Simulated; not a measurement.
Reactions of C2H8S2Si, SMILES `[SiH3]CCSS`.

Calculated with an electronic-structure code (gas phase, PBE0-D4/def2-TZVP geometries, no zero-point term in ΔE). CCSD(T)/CBS is the MP2 limit (def2-TZVPP, def2-QZVPP) plus CCSD(T) − MP2 in def2-TZVPP, frozen cores. For Ga outer-core shells are correlated without core-valence functions, which leaves a few kJ/mol of doubt a bond. Scalar relativity is left out up to krypton. Each species was taken in one conformer, which may not be the lowest.

Task: Order these by ΔE at CCSD(T)/CBS, lowest first. (An estimate is asked.)
A. `[SiH3]CCSS` + `O=C[SiH](O)Cl` → `O=C[SiH](Cl)O[SiH3]` + `CCSS`
B. `[SiH3]CCSS` + `[SH][GaH2]` → `[SiH3][GaH][SH]` + `CCSS`
C. `[SiH3]CCSS` → `C[SiH2]CSS`
D. `[SiH3]CCSS` + `N[SiH](O)S` → `N[SiH](O)S[SiH3]` + `CCSS`
E. `[SiH3]CCSS` → `CSC([SiH3])S`
F. `[SiH3]CCSS` → `C[Si](C)(S)S`
G. `[SiH3]CCSS` → `CS[SiH](C)S`

Result: F (-2.70 eV), G (-2.10 eV), A (-1.17 eV), D (-0.76 eV), C (-0.44 eV), B (-0.35 eV), E (+0.30 eV).

Largest T1 diagnostic: 0.014, for `[SiH3][GaH][SH]`.

Wall-clock times of runs on species here: CCSD(T)/def2-TZVPP single point (12 runs), 10 s to 6 min each. They ran on 2 to 4 threads of various AMD EPYC, Arm Neoverse and Intel Xeon processors (where recorded). Some shared hosts; development build.
